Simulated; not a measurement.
Values are calculated unless marked as measured or tabulated.
All-electron atom: Rg in [Rn] 5f14 6d10 7s1 (a chosen configuration; the ground configuration is not known). Level of theory: non-relativistic Kohn-Sham, PBE, spin-polarised, spherical densities, point nucleus; open shells are filled with parallel spins first (spin-orbit coupling, left out, can overturn this in heavy ions); relativity is left out, which matters for an element this heavy (a radial shooting solver on a logarithmic mesh with Libxc functionals).

Normalised radial functions P(r) = r R(r), r in bohr:

```
   r/bohr * 6s up, o 6p down, + 6d down (the largest magnitude, 0.948, reaches the edge; | marks zero, & curves that meet)
 0.001012                             &*
 0.001648                             & *
 0.002685                             &  *
 0.004339                             +o  *
 0.007068                             + o *
  0.01151                             +  &
  0.01861                            *|+   o
  0.03031                       *     | +   o
  0.04938                        *    |o   +
  0.08044                      o      |     &
     0.13                         o  +|     *
   0.2118                 *   +       |          o
    0.345                        o    |   + *
   0.5575                o            |          + *
   0.9083  *              +           |                      o
     1.48     &                       |                        o
     2.41               +         *   |      o
    3.895                         +   &
    6.346                            +&
    10.34                             &
```

6s up: eigenvalue -71.484 eV, 5 radial nodes at r = 0.0172, 0.0629, 0.152, 0.318, 0.655 bohr, <r> = 1.19 bohr, 90 % of the charge inside 1.68 bohr. 6p down: eigenvalue -46.457 eV, 4 radial nodes at r = 0.0534, 0.144, 0.317, 0.675 bohr, <r> = 1.30 bohr, 90 % of the charge inside 1.86 bohr. 6d down: eigenvalue -8.488 eV, 3 radial nodes at r = 0.124, 0.312, 0.727 bohr, <r> = 1.77 bohr, 90 % of the charge inside 2.70 bohr.

The run behind this needed 0.53 s of wall time on one thread (processor not recorded).
